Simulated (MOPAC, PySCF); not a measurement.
C$_{3}$H$_{6}$S, SMILES `C(C)(=S)C`, neutral singlet in the gas phase. 

Z-matrix (Å, degrees):
```
C
C 1 1.4932
H 2 1.0872 1 111.66
H 2 1.0957 3 109.52 1 121.94
H 2 1.0957 3 109.52 4 116.11
C 1 1.4932 2 115.01 3 180.00
H 6 1.0872 1 111.66 2 180.00
H 6 1.0957 7 109.52 1 121.94
H 6 1.0957 7 109.52 8 116.11
S 1 1.6194 2 122.50 3 0.00
```
Charge 0, multiplicity 1.

All levels are single points at this geometry (PBE0-D3(BJ)/def2-TZVP); Pople sets use spherical d functions. Orbital energies aren't observables, and empty levels follow the basis.

BP86/6-31G* in PySCF gives gap (eV) = 2.28.

Estimate the gap (eV) from each of these levels: PBE0-D3(BJ)/def2-TZVP in PySCF; B3LYP/6-311+G** in PySCF; B3LYP/6-31G* in PySCF; PBE/6-31G* in PySCF; HF/3-21G in PySCF; AM1 in MOPAC; PM3 in MOPAC; PM6 in MOPAC.


| level | gap (eV) |
|---|---|
| PBE0-D3(BJ)/def2-TZVP in PySCF | 4.41 |
| B3LYP/6-311+G** in PySCF | 3.97 |
| B3LYP/6-31G* in PySCF | 4.01 |
| PBE/6-31G* in PySCF | 2.27 |
| HF/3-21G in PySCF | 11.07 |
| AM1 in MOPAC | 7.66 |
| PM3 in MOPAC | 7.56 |
| PM6 in MOPAC | 8.11 |
